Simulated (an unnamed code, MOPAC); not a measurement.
B7P7H20 nanodot, neutral singlet in the gas phase. The geometry has C3v symmetry (within 0.05 Å) and had no frequency check at the DFT level, so a distortion to lower symmetry isn't ruled out.

Z-matrix (Å, degrees):
```
P
H 1 1.4342
B 1 1.9608 2 110.61
H 3 1.2253 1 106.67 2 -62.24
H 3 1.2253 4 115.93 1 -118.60
P 3 1.9642 4 111.22 5 -128.36
H 6 1.4287 3 106.23 4 65.42
B 6 1.9642 7 106.23 3 -120.01
H 8 1.2253 6 111.23 7 65.39
H 8 1.2253 9 115.93 6 128.36
P 8 1.9608 9 106.69 10 118.59
H 11 1.4342 8 110.62 9 -62.23
B 6 1.9642 7 106.23 8 -119.99
H 13 1.2253 6 111.23 7 -65.39
H 13 1.2253 14 115.93 6 -128.36
P 13 1.9608 14 106.69 15 -118.59
H 16 1.4342 13 110.62 14 62.23
B 16 1.9723 17 106.05 13 120.96
H 18 1.2204 16 111.14 17 -61.97
P 18 1.9395 19 109.96 1 121.19
H 20 1.4310 18 112.96 19 -56.07
H 20 1.4310 21 99.64 18 -120.14
B 20 1.9606 21 107.41 22 -111.79
H 23 1.2187 20 113.01 21 53.21
P 23 1.9606 24 113.01 20 -119.99
H 25 1.4310 23 107.40 24 -53.20
H 25 1.4310 26 99.64 23 -111.79
B 25 1.9395 26 112.97 27 -120.13
H 28 1.2204 25 109.96 26 56.08
P 23 1.9606 24 113.01 25 -119.99
H 30 1.4310 23 107.41 24 -53.21
H 30 1.4310 31 99.64 23 -111.79
B 30 1.9395 31 112.96 32 -120.14
H 33 1.2204 30 109.96 31 56.07
```
Charge 0, multiplicity 1.

All levels are single points at this geometry (PBE-D3(BJ)/def2-SVP); Pople sets use spherical d functions. Orbital energies aren't observables, and empty levels follow the basis.

PBE0-D3(BJ)/def2-SVP in the unnamed code gives HOMO (eV) = -6.88.

Problem. Estimate the HOMO (eV) from each of these levels: PBE-D3(BJ)/def2-SVP in the unnamed code; AM1 in MOPAC; PM3 in MOPAC; PM6 in MOPAC; PM7 in MOPAC.

Solution. 
| level | HOMO (eV) |
|---|---|
| PBE-D3(BJ)/def2-SVP in the unnamed code | -5.75 |
| AM1 in MOPAC | -8.34 |
| PM3 in MOPAC | -7.82 |
| PM6 in MOPAC | -9.14 |
| PM7 in MOPAC | -9.94 |
